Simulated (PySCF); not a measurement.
C₄HCoO₄, charge +1, doublet, at a GFN2-xTB geometry (such geometries of metal compounds can be far from the true shape) (the multiplicity is a formal guess).

PySCF was given this input:
```python
from pyscf import gto, scf, dft

mol = gto.M(
    atom='''
Co    0.32135954   -0.03881246    0.09486624
O     1.66602219   -0.15098768   -2.50905497
C     1.13970211   -0.10801026   -1.52005356
O     0.11003334    0.39932444    2.98700799
C     0.17701032    0.23246837    1.88036585
O    -1.31545884    2.33540521   -0.60625963
C    -0.71729880    1.42496812   -0.34575408
O    -1.51429134   -2.39720258   -0.18868248
C    -0.88013862   -1.47825650   -0.10116030
H     1.43719963   -0.87139706    0.49413680
''',
    basis='def2-sv(p)',
    charge=1,
    spin=1,
    verbose=4,
    symmetry=True,
)

mf = dft.UKS(mol)
mf.xc = 'camb3lyp'
mf = mf.density_fit(auxbasis='def2-universal-jkfit')
mf.kernel()
mf.analyze()
```

### Question
Give the HOMO energy at the level DF-CAMB3LYP/def2-SV(P) in PySCF.

### Answer
-14.98 eV

### Question
Estimate the nuclear repulsion energy that DF-CAMB3LYP/def2-SV(P) returns for this input.

### Answer
614.3903 Eh

### Question
Predict the total energy from DF-CAMB3LYP/def2-SV(P).

### Answer
-1835.8236 Eh

### Question
What number of basis functions does DF-CAMB3LYP/def2-SV(P) give?

### Answer
138

### Question
Estimate the <S^2> that DF-CAMB3LYP/def2-SV(P) returns for this input.

### Answer
0.763

These values belong to the state on which the SCF converged, which isn't shown to be the lowest.
